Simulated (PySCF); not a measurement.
B3LYP on Ra⁻ (radium, charge -1), [Rn] 6d1 7s2, 2D determinant. Calculation: PySCF 2.14, in aug-cc-pVTZ-X2C; scalar relativity by spin-free X2C-1e.

```
cycle= 1 E= -24978.9235632749  delta_E= 0.000123  |g|= 0.0543  |ddm|= 1.57
cycle= 2 E= -24978.9240469946  delta_E= -0.000484  |g|= 0.0596  |ddm|= 1.12
cycle= 3 E= -24978.9308513269  delta_E= -0.0068  |g|= 0.00607  |ddm|= 0.502
cycle= 4 E= -24978.9309612956  delta_E= -0.00011  |g|= 0.0005  |ddm|= 0.0745
cycle= 5 E= -24978.9309639175  delta_E= -2.62e-06  |g|= 0.00023  |ddm|= 0.0119
cycle= 6 E= -24978.9309643619  delta_E= -4.44e-07  |g|= 4.96e-05  |ddm|= 0.00428
cycle= 7 E= -24978.9309643961  delta_E= -3.42e-08  |g|= 3.37e-05  |ddm|= 0.000921
cycle= 8 E= -24978.9309644044  delta_E= -8.3e-09  |g|= 6.57e-06  |ddm|= 0.000539
cycle= 9 E= -24978.9309644047  delta_E= -2.47e-10  |g|= 1.85e-06  |ddm|= 0.000117
converged SCF energy = -24978.9309644047  <S^2> = 0.75186641  2S+1 = 2.0018655
```

Highest occupied orbital energy: 0.905 eV; ⟨L²⟩ = 6.01; populations by l: s 14.00, p 30.00, d 31.00, f 14.00.

Problem. Can this result be used?

Solution. With care. The calculation finished and met its thresholds. Spin-orbit coupling, absent here, splits the open shell strongly. The configuration of this anion was assumed by filling the next shell in order. It is not the known or likely ground configuration (Ca⁻, Sr⁻ and Ba⁻, for instance, bind a p electron), so these values are not the electron affinity of the element. At B3LYP the highest occupied level has a positive energy, so only the finite basis holds that electron.

The PySCF run behind this needed 9.9 s of wall time on one thread of Arm Neoverse V1. The host was shared, so the time is rough. Work shared with other runs, such as the integrals, isn't counted.
